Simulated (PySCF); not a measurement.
**Correlation energy of Po⁺ (polonium, charge +1)**

[Xe] 4f14 5d10 6s1 6p4, high-spin 4P determinant (an excited configuration). Calculation: PySCF 2.14, in aug-cc-pwCVTZ-PP with ECP60MDF (8s7p6d4f1g, 96 functions); a scalar-relativistic core potential. Frozen: 5s2 5p6 5d10; 5 electrons correlated.

```csv
level,correlation energy (mhartree)
CCSD,-96.26
(T),-28.52
CCSD(T),-124.78
```

Diagnostics: T1 = 0.032, D1 = 0.0663, largest double amplitude 0.684.

Is a single reference adequate?

Not fully. Spin-orbit coupling is strong in this species (close to jj coupling), so the high-spin LS determinant is a model state, not a physical level. T1 exceeds 0.03, a sign that the reference determinant is poor. A double-excitation amplitude exceeds 0.15, a sign of near-degeneracy.

Spin-orbit coupling is strong in this species, so the high-spin LS determinant is a model state.
